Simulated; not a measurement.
Results at the PBE0-D4/def2-TZVP geometry: HOMO energy (PBE0/def2-TZVPP) -6.56 eV; size of the dipole moment (PBE/def2-TZVPP) 1.20 D; HOMO–LUMO gap (PBE0/def2-TZVPP) 4.93 eV.

Each molecule was computed in one conformer, which needn't be the lowest.

Question: Which molecule gave them?
A. `NCB/C=C/F`
B. `N/C(O)=C\F`
C. `[CH3][GaH][B]1CS1`
D. `C=CSC=O`

Answer: A. The others give `N/C(O)=C\F`: -6.11, 1.95, 6.99; `[CH3][GaH][B]1CS1`: -7.44, 1.13, 6.01; `C=CSC=O`: -7.12, 1.53, 5.88.

Wall times of runs on species here: PBE0-D4/def2-TZVP vibrational analysis (3 runs), 1.9 to 3.2 min each. They ran on 2 to 4 threads of Arm Neoverse V1 or Intel Xeon Platinum 8581C. Shared hosts; development build.
